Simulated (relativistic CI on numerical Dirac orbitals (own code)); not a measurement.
**Electric-dipole transitions in Lv LXII**

Computed by Dirac-Coulomb-Breit CI, KLI orbitals optimised for each configuration, model QED, unscaled Slater integrals (own radial code, finite nucleus).

CI space (outside the closed core [Ar] 3d10): 4s²4p⁶4d¹⁰4f⁹, 4s²4p⁶4d⁹4f¹⁰, 4s²4p⁵4d¹⁰4f¹⁰, 4s²4p⁶4d¹⁰4f⁷5s², 4s4p⁶4d¹⁰4f¹⁰, 4p⁶4d¹⁰4f¹¹, 4p⁶4d¹⁰4f¹⁰5s, 4p⁶4d¹⁰4f⁹5s². Levels of other configurations are missing.

```
λ vac (Å)                        Lower                       Upper   A (s⁻¹)  log gf  S velocity/length
   26.608   4s²4p⁶4d¹⁰4f⁹ ⁴K°17/2 [11]  4s²4p⁶4d⁹4f¹⁰ ⁴L19/2 [200]  3.09e+10   -1.18               0.94
   26.643   4s²4p⁶4d¹⁰4f⁹ ⁴M°21/2 [13]  4s²4p⁶4d⁹4f¹⁰ ⁴L19/2 [200]  5.25e+09   -1.95               0.60
   26.674   4s²4p⁶4d¹⁰4f⁹ ⁴L°19/2 [14]  4s²4p⁶4d⁹4f¹⁰ ⁴L19/2 [200]  7.69e+09   -1.79               0.85
   26.881   4s²4p⁶4d¹⁰4f⁹ ⁴M°21/2 [13]  4s²4p⁶4d⁹4f¹⁰ ⁶L21/2 [199]  1.91e+10   -1.34               0.79
   26.913   4s²4p⁶4d¹⁰4f⁹ ⁴L°19/2 [14]  4s²4p⁶4d⁹4f¹⁰ ⁶L21/2 [199]  1.61e+10   -1.41               0.92
   27.706   4s²4p⁶4d¹⁰4f⁹ ²L°17/2 [30]  4s²4p⁶4d⁹4f¹⁰ ⁴L19/2 [200]  3.46e+09   -2.10               0.97
   29.657   4s²4p⁶4d¹⁰4f⁹ ⁴K°17/2 [53]  4s²4p⁶4d⁹4f¹⁰ ⁴L19/2 [200]  7.40e+07   -3.71               0.64
   29.674   4s²4p⁶4d¹⁰4f⁹ ⁴M°19/2 [54]  4s²4p⁶4d⁹4f¹⁰ ⁴L19/2 [200]  4.97e+07   -3.88               1.20
   29.943   4s²4p⁶4d¹⁰4f⁹ ⁴L°19/2 [60]  4s²4p⁶4d⁹4f¹⁰ ⁴L19/2 [200]  7.09e+06   -4.72               1.44
   29.970   4s²4p⁶4d¹⁰4f⁹ ⁴M°19/2 [54]  4s²4p⁶4d⁹4f¹⁰ ⁶L21/2 [199]  5.04e+08   -2.83               0.81
   30.140   4s²4p⁶4d¹⁰4f⁹ ²L°17/2 [66]  4s²4p⁶4d⁹4f¹⁰ ⁴L19/2 [200]  5.03e+08   -2.86               0.81
   30.245   4s²4p⁶4d¹⁰4f⁹ ⁴L°19/2 [60]  4s²4p⁶4d⁹4f¹⁰ ⁶L21/2 [199]  2.21e+06   -5.18               0.44
   30.634   4s²4p⁶4d¹⁰4f⁹ ²L°17/2 [79]  4s²4p⁶4d⁹4f¹⁰ ⁴L19/2 [200]  3.22e+08   -3.04               0.91
   31.143   4s²4p⁶4d¹⁰4f⁹ ²M°19/2 [89]  4s²4p⁶4d⁹4f¹⁰ ⁴L19/2 [200]  6.06e+05   -5.75               2.99
   31.157   4s²4p⁶4d¹⁰4f⁹ ²M°17/2 [91]  4s²4p⁶4d⁹4f¹⁰ ⁴L19/2 [200]  3.19e+07   -4.03               0.99
   31.469   4s²4p⁶4d¹⁰4f⁹ ²M°19/2 [89]  4s²4p⁶4d⁹4f¹⁰ ⁶L21/2 [199]  1.08e+06   -5.45               1.34
   33.806  4s²4p⁶4d¹⁰4f⁹ ⁴M°17/2 [128]  4s²4p⁶4d⁹4f¹⁰ ⁴L19/2 [200]  1.22e+06   -5.38               0.90
   34.454  4s²4p⁶4d¹⁰4f⁹ ²M°19/2 [144]  4s²4p⁶4d⁹4f¹⁰ ⁴L19/2 [200]  1.55e+05   -6.26               0.42
   34.587  4s²4p⁶4d¹⁰4f⁹ ²O°21/2 [136]  4s²4p⁶4d⁹4f¹⁰ ⁶L21/2 [199]  3.99e+04   -6.80               0.39
   34.855  4s²4p⁶4d¹⁰4f⁹ ²M°19/2 [144]  4s²4p⁶4d⁹4f¹⁰ ⁶L21/2 [199]  2.71e+05   -5.97               1.00
   36.521  4s²4p⁶4d¹⁰4f⁹ ²L°17/2 [168]  4s²4p⁶4d⁹4f¹⁰ ⁴L19/2 [200]  2.28e+05   -6.04               0.85
```

Terms are leading LS components. Brackets give the number of a level in order of energy, since labels repeat. The list gives strong lines, with weight on those to low levels, among the lowest 200 of 2768 levels, so that lines to higher ones, which can be the strongest, are missing. Levels whose partners in the same complex of configurations lie outside the list can be far off, and so can their lines. Rates are taken at the computed energies, electric ones in the length gauge. A velocity-to-length ratio far from 1 marks an uncertain rate.

At this charge energies of transitions that change n are usually good to better than 1 %, and those within a shell (Δn = 0) to a few per cent.

From the table, what is the radiative lifetime of 4s²4p⁶4d⁹4f¹⁰ ⁴L19/2?

The listed rates from this level add up to about 4.83e+10 s⁻¹, 100 % of its decay; with all channels τ = 2.07e-11 s.

LS names give the leading component of a level, which can be under half, so a name can repeat, a term be missing and a line seem to break the LS rules.

The calculation behind this needed 1.6 s on one thread (processor not recorded).
